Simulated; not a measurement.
Reaction (ligand exchange at the Al–Te bond): `[CH3][AlH][Te][SiH3]` + `C[SiH2]N` → `[CH3][AlH][NH][SiH2]C` + `[SiH3][TeH]`

Isolated molecules relaxed with PBE0-D4/def2-TZVP; ΔE leaves out vibrations. CCSD(T)/CBS adds triple-zeta CCSD(T) − MP2 to the extrapolated MP2 energy (def2 sets, frozen cores). Functionals use def2-TZVPP. Elements past krypton have def2 core potentials. For Te outer-core shells are correlated without core-valence functions, which leaves a few kJ/mol of doubt a bond. Each species was taken in one conformer, which may not be the lowest.

`[CH3][AlH][Te][SiH3]`:

```xyz
11

C     1.454    0.981   -0.208
Al    0.752   -0.234   -1.559
Te   -1.338   -1.618   -1.201
Si   -1.722   -0.726    1.096
H     2.453    0.655    0.101
H     1.569    1.984   -0.633
H     0.836    1.063    0.687
H     1.448   -0.434   -2.969
H    -1.915    0.747    1.076
H    -2.953   -1.373    1.615
H    -0.584   -1.046    1.995
```

`C[SiH2]N`:

Cartesian coordinates in Å:
```
C 0.932 -0.963 0.403
Si 0.041 0.667 0.178
N -1.387 0.632 -0.781
H 1.822 -0.831 1.026
H 1.251 -1.374 -0.558
H 0.288 -1.701 0.889
H 0.976 1.627 -0.471
H -0.352 1.177 1.521
H -1.332 0.534 -1.782
H -2.237 0.230 -0.423
```

`[CH3][AlH][NH][SiH2]C`:

```xyz
15

C    -0.328   -2.814   -1.566
Al    0.467   -1.565   -0.298
N     0.111    0.179   -0.432
Si    0.695    1.496    0.523
C    -0.662    2.383    1.452
H    -1.008   -2.332   -2.273
H     0.447   -3.325   -2.146
H    -0.889   -3.598   -1.045
H     1.430   -2.011    0.879
H    -0.509    0.452   -1.185
H     1.677    0.922    1.483
H     1.401    2.500   -0.327
H    -1.402    2.800    0.763
H    -1.179    1.704    2.134
H    -0.251    3.210    2.039
```

`[SiH3][TeH]`:

```xyz
6

Si   -0.532   -0.223   -0.297
Te    0.857    0.566    1.618
H     0.039   -1.446   -0.915
H    -1.858   -0.531    0.295
H    -0.674    0.829   -1.333
H     2.168    0.805    0.631
```

Is it downhill or uphill in electronic energy at CCSD(T)/CBS, and by how much? (An estimate is asked.)

Computed: Uphill: ΔE = +23.7 kJ/mol.

What do these levels give: PBE-D4, r2SCAN-D4, PBE0-D4, ωB97X-V, r2SCAN, PBE0, HF/def2-TZVPP, MP2/def2-TZVPP, CCSD/def2-TZVPP, CCSD(T)/def2-TZVPP, HF/def2-QZVPP, CCSD/CBS(def2)? (Estimate.)

Computed: PBE-D4 27.0, r2SCAN-D4 21.9, PBE0-D4 29.7, ωB97X-V 19.0, r2SCAN 21.6, PBE0 27.7, HF/def2-TZVPP 18.4, MP2/def2-TZVPP 25.9, CCSD/def2-TZVPP 16.6, CCSD(T)/def2-TZVPP 18.0, HF/def2-QZVPP 16.6, CCSD/CBS(def2) 22.3 kJ/mol.

Largest T1 diagnostic among the species: 0.011.

The D4 term adds +3.3 kJ/mol with B3LYP and +1.9 kJ/mol with PBE0; it sums over pairs of atoms, weighted by their polarisabilities, and B3LYP, whose exchange is more repulsive, gets the larger term.

B3LYP here is the variant with VWN-RPA as its local correlation; programs differ in this.

Wall times of runs on species here (6 to 15 atoms): PBE-D4/def2-TZVPP single point (4 runs), 1.8 to 3.3 s each; PBE0-D4/def2-TZVPP single point (4 runs), 1.9 to 5.5 s each; wB97X-V/def2-TZVPP single point (4 runs), 5.5 to 12 s each; PBE0-D4/def2-TZVP relaxation (4 runs), 12 to 31 s each; PBE0-D4/def2-TZVP vibrational analysis (3 runs), 53 s to 2.4 min each; CCSD(T)/def2-TZVPP single point (4 runs), 27 s to 4.3 min each. They ran on 2 to 4 threads of Arm Neoverse V1 or Intel Xeon 6975P-C (where recorded). Some hosts were shared, so the times are rough. The program was a development build.
